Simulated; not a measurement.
Input (B3LYP-D3(BJ)/def2-TZVP):

Input:
```yaml
crystal:
  periodic: [false, false, false]
  atoms:
    - {symbol: Zr, position_ang: [0.18304500, -0.16775427, -0.48149958]}
    - {symbol: O, position_ang: [-1.32555026, -1.06921702, 0.11825241]}
    - {symbol: F, position_ang: [-0.28172836, 1.62240659, -0.50414180]}
    - {symbol: F, position_ang: [1.45078440, -0.38326474, 0.84770970]}
basis:
  gaussian:
    orbitals: def2-TZVP
hamiltonian:
  xc: b3lyp
  dispersion: d3bj
total_charge: 1
magnetization: {spin_polarized: true, initial_magnetization: 1}
relax: {f_tol: 0.002, max_steps: 150}
```

Output:

```
Functional definition: B3LYP
integrals: 0.04 GiB planned
818 factors; their error is unknown
mean field: 0.56 GiB planned
mean field evaluation 1: about -8738.8014 eV, gradient 8.3e1 eV
mean field evaluation 2: about -8404.0710 eV, gradient 2.9e2 eV
mean field evaluation 4: about -8756.4100 eV, gradient 3.1e1 eV
mean field evaluation 8: about -8759.6902 eV, gradient 7.3e-2 eV
mean field evaluation 16: about -8759.7314 eV, gradient 2.8e-3 eV
mean field evaluation 32: about -8759.7314 eV, gradient 1.9e-5 eV
mean field -8759.73143718 eV, -321.9141927570 hartree, gradient 1.1e-5 eV, S^2 0.754943; 4 other end points of the search recorded, 0 dependent functions left out
the calculation of the forces begins
reference -8759.73169462 eV, -321.9142022180 hartree; 19, 18 occupied and 114, 115 virtual orbitals, 818 factors
relax step   1: F+E_penalty+E_count = -8759.83525958 eV  Δ(F+E_penalty+E_count) = +0.000e0 eV  max|allowed force component| = 1.905e0 eV/Å  Δτ_max = 0.0000 Å  (107 SCF iters, accepted)
these checks for a lower state are left out or cut short: starts, cluster_reference, orbital_swaps, neighbouring_geometries, increment
integrals: 0.04 GiB planned
818 factors; their error is unknown
mean field: 0.55 GiB planned
mean field -8759.84565425 eV, -321.9183901569 hartree, gradient 1.5e-5 eV, S^2 0.755761; 0 other end points of the search recorded, 0 dependent functions left out
the calculation of the forces begins
reference -8759.84591491 eV, -321.9183997360 hartree; 19, 18 occupied and 114, 115 virtual orbitals, 818 factors
relax step   2: F+E_penalty+E_count = -8759.94826461 eV  Δ(F+E_penalty+E_count) = -1.130e-1 eV  max|allowed force component| = 2.973e-1 eV/Å  Δτ_max = 0.0614 Å  (64 SCF iters, accepted)
these checks for a lower state are left out or cut short: starts, cluster_reference, orbital_swaps, neighbouring_geometries, increment
integrals: 0.04 GiB planned
818 factors; their error is unknown
mean field: 0.55 GiB planned
mean field evaluation 64: about -8759.8545 eV, gradient 1.5e-1 eV
mean field -8759.85471051 eV, -321.9187229685 hartree, gradient 4.9e-6 eV, S^2 0.755960; 0 other end points of the search recorded, 0 dependent functions left out
the calculation of the forces begins
reference -8759.85497131 eV, -321.9187325527 hartree; 19, 18 occupied and 114, 115 virtual orbitals, 818 factors
relax step   3: F+E_penalty+E_count = -8759.95673173 eV  Δ(F+E_penalty+E_count) = -8.467e-3 eV  max|allowed force component| = 6.859e-2 eV/Å  Δτ_max = 0.0432 Å  (59 SCF iters, accepted)
these checks for a lower state are left out or cut short: starts, cluster_reference, orbital_swaps, neighbouring_geometries, increment
integrals: 0.04 GiB planned
818 factors; their error is unknown
mean field: 0.55 GiB planned
mean field -8759.85544192 eV, -321.9187498473 hartree, gradient 1.6e-5 eV, S^2 0.755922; 0 other end points of the search recorded, 0 dependent functions left out
the calculation of the forces begins
reference -8759.85570257 eV, -321.9187594260 hartree; 19, 18 occupied and 114, 115 virtual orbitals, 818 factors
relax step   4: F+E_penalty+E_count = -8759.95732602 eV  Δ(F+E_penalty+E_count) = -5.943e-4 eV  max|allowed force component| = 1.457e-2 eV/Å  Δτ_max = 0.0138 Å  (53 SCF iters, accepted)
these checks for a lower state are left out or cut short: starts, cluster_reference, orbital_swaps, neighbouring_geometries, increment
integrals: 0.04 GiB planned
818 factors; their error is unknown
mean field: 0.55 GiB planned
mean field evaluation 96: about -8759.8555 eV, gradient 1.2e-5 eV
mean field -8759.85548457 eV, -321.9187514147 hartree, gradient 1.2e-5 eV, S^2 0.755914; 0 other end points of the search recorded, 0 dependent functions left out
the calculation of the forces begins
reference -8759.85574520 eV, -321.9187609925 hartree; 19, 18 occupied and 114, 115 virtual orbitals, 818 factors
relax step   5: F+E_penalty+E_count = -8759.95734281 eV  Δ(F+E_penalty+E_count) = -1.679e-5 eV  max|allowed force component| = 7.231e-4 eV/Å  Δτ_max = 0.0026 Å  (45 SCF iters, accepted)
integrals: 0.04 GiB planned
818 factors; their error is unknown
mean field: 0.55 GiB planned
mean field evaluation 128: about -8759.8555 eV, gradient 5.3e-5 eV
mean field -8759.85548457 eV, -321.9187514147 hartree, gradient 1.2e-5 eV, S^2 0.755914; 5 other end points of the search recorded, 0 dependent functions left out
the calculation of the forces begins
reference -8759.85574520 eV, -321.9187609925 hartree; 19, 18 occupied and 114, 115 virtual orbitals, 818 factors
Total energy: -8759.95760344 eV, -321.9225042139 hartree
Atom 0 at     0.186680    -0.103701    -0.390407 Å, force    -0.000723    -0.000558     0.000102 eV/Å
Atom 1 at    -1.380092    -1.127287     0.100411 Å, force     0.000527     0.000317    -0.000203 eV/Å
Atom 2 at    -0.303266     1.672942    -0.577024 Å, force    -0.000411     0.000711    -0.000347 eV/Å
Atom 3 at     1.523228    -0.439782     0.847340 Å, force     0.000607    -0.000470     0.000448 eV/Å
Dipole moment:     0.268066    -0.320996    -0.819858 e Å
```
